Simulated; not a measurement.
A set of 12 reactions (atomization), with CCSD(T)/CBS values in kJ/mol:

| reaction | ΔE |
| --- | --- |
| `C=NC(C)(F)F` → 3 C• + 2 F• + 5 H• + N• | 4428.9 |
| `F[Si@H](Cl)[C@H]1BO1` → B• + C• + Cl• + F• + 3 H• + O• + Si• | 3567.2 |
| `CO[SiH](O)[GeH2][OH]` → C• + Ge• + 8 H• + 3 O• + Si• | 5027.5 |
| `O=C=[N][GaH][Cl]` → C• + Cl• + Ga• + H• + N• + O• | 2358.7 |
| `CC1=CS1` → 3 C• + 4 H• + S• | 3127.7 |
| `C[CH]1[CH2][Al]1[CH3]` → Al• + 4 C• + 9 H• | 5211.3 |
| `BO[SiH2]SC` → B• + C• + 7 H• + O• + S• + Si• | 4358.4 |
| `FC1N[SiH2]O1` → C• + F• + 4 H• + N• + O• + Si• | 3397.4 |
| `[F][Zn][Br]` → Br• + F• + Zn (atom) | 703.4 |
| `CC(C)(C)OC(=O)Oc1ccc[se]1` → 9 C• + 12 H• + 3 O• + Se• | 10877.7 |
| `ClCC(Cl)Cl` → 2 C• + 3 Cl• + 3 H• | 2701.6 |
| `CN[SiH2]Cl` → C• + Cl• + 6 H• + N• + Si• | 3451.2 |

Gas-phase electronic energies from the program, PBE0-D4/def2-TZVP geometries. CCSD(T)/CBS is the MP2 limit (def2-TZVPP, def2-QZVPP) plus CCSD(T) − MP2 in def2-TZVPP, frozen cores. This one scheme is used for every species, atoms too. DFT in def2-TZVPP. Open shells (•) are unrestricted, without spin–orbit coupling. Spin–orbit coupling would lower the free atoms: a little for Al, B, C, Cl, F, O, S, Si; clearly for Br, Ga, Ge, Se. Bonds to Br, Ga, Ge, Se, Zn are less sure, by a few kJ/mol each and by 10 to 20 or more in all where they break to atoms, as the def2 sets lack core-valence functions. Scalar relativity is left out up to krypton. One conformer a species, not always the lowest.

Problem. Give the mean, mean absolute and largest difference (level minus CCSD(T)/CBS, kJ/mol) for: PBE-D4, ωB97X-V, ωB97M-V, PBE, r2SCAN, PBE0, HF/def2-TZVPP, SCS-MP2/def2-TZVPP, CCSD/def2-TZVPP, CCSD(T)/def2-TZVPP, HF/def2-QZVPP, SCS-MP2/def2-QZVPP, HF/CBS(def2), CCSD/CBS(def2). (Estimate.)

Solution. Computed: 
```json
{"level": "PBE-D4", "mean": "106.5", "mean absolute": "108.2", "largest": "415.8"}
{"level": "ωB97X-V", "mean": "13.9", "mean absolute": "16.7", "largest": "29.6"}
{"level": "ωB97M-V", "mean": "13.0", "mean absolute": "22.2", "largest": "38.4"}
{"level": "PBE", "mean": "82.1", "mean absolute": "86.4", "largest": "340.4"}
{"level": "r2SCAN", "mean": "13.8", "mean absolute": "22.8", "largest": "76.5"}
{"level": "PBE0", "mean": "-4.1", "mean absolute": "35.3", "largest": "-105.8"}
{"level": "HF/def2-TZVPP", "mean": "-1170.9", "mean absolute": "1170.9", "largest": "-3150.4"}
{"level": "SCS-MP2/def2-TZVPP", "mean": "-53.6", "mean absolute": "54.1", "largest": "-127.6"}
{"level": "CCSD/def2-TZVPP", "mean": "-186.2", "mean absolute": "186.2", "largest": "-492.5"}
{"level": "CCSD(T)/def2-TZVPP", "mean": "-113.2", "mean absolute": "113.2", "largest": "-272.7"}
{"level": "HF/def2-QZVPP", "mean": "-1164.2", "mean absolute": "1164.2", "largest": "-3141.3"}
{"level": "SCS-MP2/def2-QZVPP", "mean": "21.2", "mean absolute": "21.6", "largest": "52.3"}
{"level": "HF/CBS(def2)", "mean": "-1163.1", "mean absolute": "1163.1", "largest": "-3139.8"}
{"level": "CCSD/CBS(def2)", "mean": "-73.0", "mean absolute": "73.0", "largest": "-219.8"}
```

The largest T1 diagnostic in the set is 0.018, for Al• (customary mark 0.045).

CCSD(T)/CBS is a level of theory with its own doubt, and the functionals carry their triple-zeta basis error, so these figures describe this set and don't rank the functionals.

Wall-clock times of runs on species here (3 to 25 atoms): PBE-D4/def2-TZVPP single point (12 runs), 1.1 to 6 s each on 2 to 11 threads, plus one NVIDIA H100 GPU for 2 of the runs; B97M-V/def2-TZVPP single point (7 runs), 2.8 to 25 s each on 2 to 11 threads, plus one NVIDIA H100 GPU for one of the runs; wB97X-V/def2-TZVPP single point (12 runs), 3.1 to 19 s each on 2 to 11 threads, plus one NVIDIA H100 GPU for 2 of the runs; MP2/def2-QZVPP single point (11 runs), 7 to 47 s each on 2 to 11 threads, plus one NVIDIA H100 GPU for 2 of the runs; PBE0-D4/def2-TZVP relaxation (12 runs), 8 to 72 s each on 2 to 11 threads, plus one NVIDIA H100 GPU for 2 of the runs; CCSD(T)/def2-TZVPP single point (11 runs), 10 s to 5.4 min each on 2 to 11 threads, plus one NVIDIA H100 GPU for 2 of the runs. They ran on various AMD EPYC, Arm Neoverse and Intel Xeon processors (where recorded). Some hosts and some GPUs were shared, and the program was a development build.
